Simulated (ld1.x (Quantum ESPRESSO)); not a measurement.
# Cutoff test, Cm (Z = 96), ultrasoft

curium, ultrasoft, made with ld1.x (Quantum ESPRESSO) 7.5 (PBE, scalar-relativistic). Core [Xe] 4f14 5d10, reference 5f7 6s2 6p6 6d1 7s1.5 7p0.5. Waves: 6s (bound): rcut 1.70, rcutus 1.75 bohr; 7s (bound): rcut 1.70, rcutus 1.75 bohr; 6p (bound): rcut 2.65, rcutus 2.85 bohr; 7p (bound): rcut 2.65, rcutus 2.85 bohr; 6d (bound): rcut 4.10, rcutus 4.50 bohr; 6d channel at 3.15 Ry: rcut 4.10, rcutus 4.50 bohr; 5f (bound): rcut 0.75, rcutus 1.00 bohr; 5f channel at 0.3 Ry: rcut 0.75, rcutus 1.00 bohr. Local part: all-electron potential smoothed inside 3.20 bohr (lloc = -1). Core correction: none. Augmentation charge: PSQ, inside the norm-conserving radii.

The pseudo-atom Hamiltonian at the reference potential is diagonalised in spherical Bessel functions j_l(qr) that vanish at 20 bohr, with q² up to the cutoff. All-electron valence levels (Ry): 6s -4.1798, 7s -0.3699, 6p -1.9668, 7p -0.1089, 6d -0.1928, 5f -0.5589.

Question: How do the lowest levels (Ry) of each channel move with the cutoff, and are there ghosts?

Answer:

| cutoff (Ry) | s #1 | s #2 | s #3 | p #1 | p #2 | d #1 | f #1 | f #2 | Σ f·Δε (mRy) |
| --- | --- | --- | --- | --- | --- | --- | --- | --- | --- |
| 8 | -4.0798 | -0.3646 | -0.0231 | -1.9615 | -0.0894 | -0.1928 | 0.0778 | 0.1888 | 4708.2 |
| 21 | -4.1796 | -0.3699 | -0.0238 | -1.9668 | -0.1086 | -0.1928 | 0.0778 | 0.1878 | 4459.0 |
| 50 | -4.1798 | -0.3699 | -0.0238 | -1.9668 | -0.1088 | -0.1928 | 0.0773 | 0.1788 | 4455.2 |
| 90 | -4.1798 | -0.3699 | -0.0238 | -1.9668 | -0.1088 | -0.1928 | -0.4571 | 0.0781 | 714.2 |
| 180 | -4.1799 | -0.3699 | -0.0238 | -1.9668 | -0.1088 | -0.1928 | -0.5581 | 0.0781 | 7.2 |
| 350 | -4.1799 | -0.3699 | -0.0238 | -1.9668 | -0.1088 | -0.1928 | -0.5591 | 0.0781 | 0.0 |
| 400 | -4.1799 | -0.3699 | -0.0238 | -1.9668 | -0.1088 | -0.1928 | -0.5591 | 0.0781 | 0.0 |

Result: no extra level below or beside the all-electron valence levels (s, p, d, f tested); 10 mRy is reached at 160 Ry and 1 mRy at 260 Ry.

Test run stopped at test 1 of 7 (negative rho).

Timing: the calculation behind this took 2.5 s of wall time on one thread (processor not recorded).
